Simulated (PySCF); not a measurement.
Diatomics of At with the fourth-period p block

PBE0 with double-zeta basis sets in PySCF, for the lowest determinant that a PBE0 search found; no spin–orbit coupling. De refers to high-spin ground-configuration atoms. A positive dipole means M(−)At(+).

```json
{"M": "Ga", "basis": "def2-SVP", "state (unpaired electrons)": "singlet (closed shell)", "Re (Å)": "2.678", "ωe (cm⁻¹)": "197", "De (eV)": "3.55", "μ (D)": "-2.27"}
{"M": "Ge", "basis": "def2-SVP", "state (unpaired electrons)": "doublet (π ↑)", "Re (Å)": "2.625", "ωe (cm⁻¹)": "217", "De (eV)": "2.91", "μ (D)": "-0.97"}
{"M": "As", "basis": "def2-SVP", "state (unpaired electrons)": "triplet (π ↑↑)", "Re (Å)": "2.597", "ωe (cm⁻¹)": "229", "De (eV)": "2.16", "μ (D)": "-0.22"}
{"M": "Se", "basis": "def2-SVP", "state (unpaired electrons)": "doublet (π ↑)", "Re (Å)": "2.562", "ωe (cm⁻¹)": "241", "De (eV)": "2.05", "μ (D)": "1.10"}
{"M": "Br", "basis": "def2-SVP", "state (unpaired electrons)": "singlet (closed shell)", "Re (Å)": "2.593", "ωe (cm⁻¹)": "241", "De (eV)": "1.98", "μ (D)": "1.55"}
```

Question: By what factor does the harmonic wavenumber vary along the series?

Answer: At PBE0 it runs from 197 cm⁻¹ (GaAt) to 241 cm⁻¹ (AtBr), a factor of 1.22.

The state changes along the series, so neighbouring rows are not always alike in their bonding.

These are scalar-relativistic numbers at best; spin–orbit coupling would shift them, the dissociation energy most. States were picked by a PBE0 search and need not be the measured ground states.
